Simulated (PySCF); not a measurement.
The PySCF input:
```python
from pyscf import gto, scf, dft

mol = gto.Mole()
mol.atom = '''
    C    -4.27231411    0.31146578   -0.49971612
    C    -2.87333417    0.82335084   -0.81956104
    C    -1.79526299    0.00609202   -0.11170355
    C    -0.39047006    0.51335646   -0.42756318
    C     0.68205977   -0.30864411    0.28369885
    C     2.07610922    0.20295892   -0.03621755
    S     3.32341482   -0.81950689    0.84333532
    H    -4.38037944   -0.72442039   -0.81380716
    H    -5.02454415    0.90601275   -1.01276596
    H    -4.46278088    0.36541094    0.56995850
    H    -2.70863832    0.77961234   -1.89867809
    H    -2.79103017    1.86931681   -0.51507351
    H    -1.87781643   -1.03982318   -0.41606167
    H    -1.96019477    0.04970257    0.96731599
    H    -0.22370169    0.46937227   -1.50673448
    H    -0.30612076    1.55943677   -0.12267275
    H     0.60624953   -1.35514463   -0.02030705
    H     0.52383376   -0.26512387    1.36369914
    H     2.19990703    1.23440026    0.29484733
    H     2.28322793    0.13240834   -1.10435871
    H     4.38662521   -0.16053018    0.38764877
'''
mol.basis = '3-21g'
mol.verbose = 3
mol.build()

mf = dft.RKS(mol)
mf.xc = 'blyp'
mf.disp = 'd3bj'
mf = mf.density_fit(auxbasis='def2-universal-jkfit')
mf.kernel()
```

Problem. What does this run give for the nuclear repulsion energy, Mulliken (on the basis functions themselves) charges in atom order, total energy, HOMO energy, dipole moment, HOMO-LUMO gap?

Solution. 
- nuclear repulsion energy = 356.1692 Eh
- Mulliken (on the basis functions themselves) charges in atom order = C1 -0.52, C2 -0.35, C3 -0.33, C4 -0.34, C5 -0.34, C6 -0.62, S7 0.06, H8 0.18, H9 0.18, H10 0.18, H11 0.17, H12 0.17, H13 0.17, H14 0.17, H15 0.17, H16 0.17, H17 0.19, H18 0.19, H19 0.22, H20 0.22, H21 0.06
- total energy = -631.855837 Ha
- HOMO energy = -5.08 eV
- dipole moment = 2.04 D
- HOMO-LUMO gap = 5.73 eV

Problem. Roughly what does it cost on one core?

Solution. very roughly 17 core-seconds.
